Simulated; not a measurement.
Harmonic frequencies (cm⁻¹) at PBE0-D4/def2-TZVP from the program: 80, 97, 109, 180, 191, 199, 202, 262, 317, 638, 703, 712, 759, 914, 962, 996, 1051, 1338, 1361, 1452, 1462, 1463, 1471, 3064, 3067, 3157, 3162, 3173, 3175, 3894.

Each molecule was computed in one conformer, which needn't be the lowest.

Problem. Which molecule is it?
A. `C[S][Cu-][OH2+]`
B. `CC#[N+][Cu-][CH3]`
C. `C[S+](C)[Cu-][OH]`
D. `C[S+](C)[Cu-][NH2]`

Solution. C.

Wall times of runs on species here: PBE0-D4/def2-TZVP vibrational analysis (4 runs), 98 s to 4.5 min each. They ran on 2 to 8 threads of AMD EPYC 7R13 or Arm Neoverse V2, plus one NVIDIA H100 GPU for one of the runs. Shared hosts and GPUs; development build.
